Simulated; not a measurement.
The numbers below are computed, except where a source is named.
All-electron atom: Ag V in [Kr] 4d7.

Level of theory: Dirac Kohn-Sham, PBE, spin-unpolarised, spherical densities, point nucleus; open shells are shared between the two j in proportion to 2j + 1 (a radial shooting solver on a logarithmic mesh with Libxc functionals).

Energy parts (hartree):
total: -5312.91247
kinetic: 5560.62586
electron-nucleus: -12795.13009
Hartree: 2069.13478
exchange-correlation: -147.54303

Orbitals (lengths in bohr, moments of r in powers of bohr; <r^-3> diverges for s and p1/2):
orbital,occ.,eigenvalue (hartree),<r^-3>,<1/r>
1s1/2,2,-932.4667,-,49.44
2s1/2,2,-139.0918,-,11.39
2p1/2,2,-129.4040,-,11.37
2p3/2,4,-122.9611,3495,10.68
3s1/2,2,-27.23933,-,3.984
3p1/2,2,-23.38727,-,3.890
3p3/2,4,-22.24943,627.7,3.723
3d3/2,4,-15.43466,96.45,3.559
3d5/2,6,-15.20542,90.79,3.516
4s1/2,2,-5.55535,-,1.539
4p1/2,2,-4.32495,-,1.426
4p3/2,4,-4.12920,108.2,1.375
4d3/2,2.8,-2.21690,11.45,1.109
4d5/2,4.2,-2.19031,10.71,1.097
5s1/2,0,-1.58084,-,0.5987
5p1/2,0,-1.27529,-,0.5301
5p3/2,0,-1.24501,16.90,0.5172

The highest occupied level is 4d5/2 at -59.601 eV. Summed over all electrons, <r^2> = 22.96 bohr^2, which gives a Langevin (diamagnetic) susceptibility term of -18.2 x 10^-6 cm^3/mol. The density falls to 0.001 e/bohr^3 at r = 2.90 bohr. For comparison, the ionisation energy in NIST's Atomic Spectra Database is 65 eV (theoretical). In exact Kohn-Sham theory the highest level is minus the ionisation energy, but local and semilocal functionals leave it too shallow, through self-interaction and a potential that decays too fast; potentials with the right tail come closer.

Beside tabulated values, note that spin-unpolarised runs miss the spin-polarisation part of the exchange energy of open shells.

Timing: the run behind this took 0.14 s of wall time on one thread (processor not recorded).
